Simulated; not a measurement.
A structure relaxed at PBE-D4/def2-SVP, charge 1, singlet:

```xyz
9

Ta    1.0229    2.0515    0.9595
C    -0.5164   -0.7348   -1.6323
C    -0.2654    0.5206   -1.1791
C    -0.4575    1.0537    0.3068
C    -0.4670   -1.6410   -0.7015
C     0.4374    1.6710   -0.9128
C    -0.3359   -2.0909    0.5509
C     0.4419    0.2321    1.4058
C     0.1399   -1.0622    1.2026
```

(1) Give its formula.

(2) Summarise the bond lengths by kind (pairs closer than 1.2 times the sum of covalent radii, bridged metal pairs left out).

Answers

(1) the cluster TaC₈⁺.

(2) 9 × C–C 1.30 to 1.64 Å; 4 × C–Ta 1.90 to 2.93 Å. The metal has 4 neighbours: C 2.93 Å, C 1.90 Å, C 2.00 Å, C 1.96 Å.

In the def2 sets Ta takes a core potential; there is no spin–orbit coupling. The restricted singlet is unstable towards broken spin symmetry in Hartree–Fock (as tested in another run); at PBE-D4/def2-SVP this wasn't settled. Another isomer (singlet) lies 0.96 eV lower at PBE0-D4/def2-TZVP; other spin states weren't run for this one.

The PBE-D4/def2-SVP relaxation behind this (9 atoms in its input) took 44 s on 4 threads of Arm Neoverse V1. The command was `dft run in.yaml --threads 4 --pin off --events-out ev --progress --plain --max-ram 4787MiB`. The host was shared with other jobs. The program was a development build.
